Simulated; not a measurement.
Computed with an electronic-structure code.

Basis-set series for CH4ClOSbSi (`O[Si@H]1[SbH][C@@H]1Cl`). The species carries charge 0 and has multiplicity 1. Sb takes the def2 core potential. The geometry is a stationary point of PBE0-D4/def2-TZVP. It is one conformer, not always the lowest.

```xyz
9

O     0.407   -2.086   -0.484
Si    0.559   -0.519   -0.022
Sb    0.113    1.332   -1.648
C    -0.965    0.503    0.174
Cl   -1.268    1.531    1.562
H     0.316   -2.750    0.204
H     1.570   -0.310    1.040
H     1.160    2.226   -0.631
H    -1.893    0.072   -0.195
```

```json
{"functional": "PBE0-D4", "basis": "def2-TZVPP", "functions": "252", "energy (Eh)": "-1105.39064", "HOMO (eV)": "-6.75", "LUMO (eV)": "-1.26"}
{"functional": "PBE0-D4", "basis": "def2-QZVPP", "functions": "456", "energy (Eh)": "-1105.42255", "HOMO (eV)": "-6.78", "LUMO (eV)": "-1.33"}
{"functional": "ωB97M-V", "basis": "def2-TZVPP", "functions": "252", "energy (Eh)": "-1105.65099", "HOMO (eV)": "-8.68", "LUMO (eV)": "0.49"}
{"functional": "ωB97M-V", "basis": "def2-QZVPP", "functions": "456", "energy (Eh)": "-1105.68150", "HOMO (eV)": "-8.72", "LUMO (eV)": "0.36"}
```

Give the rows for def2-SVP. (An estimate is asked.)

The calculation gave: 
```json
{"functional": "PBE0-D4", "basis": "def2-SVP", "functions": "110", "energy (Eh)": "-1104.97348", "HOMO (eV)": "-6.67", "LUMO (eV)": "-1.00"}
{"functional": "ωB97M-V", "basis": "def2-SVP", "functions": "110", "energy (Eh)": "-1105.23127", "HOMO (eV)": "-8.58", "LUMO (eV)": "0.88"}
```

Positive LUMOs are unbound and depend on the basis.

Wall-clock times of runs on this molecule (9 atoms): PBE0-D4/def2-SVP single point, 1.4 s; wB97M-V/def2-SVP single point, 6 s; PBE0-D4/def2-QZVPP single point, 9 s; wB97M-V/def2-TZVPP single point, 13 s; wB97M-V/def2-QZVPP single point, 21 s; PBE0-D4/def2-TZVP vibrational analysis, 2.5 min. They ran on 4 threads (processor not recorded). The program was a development build.
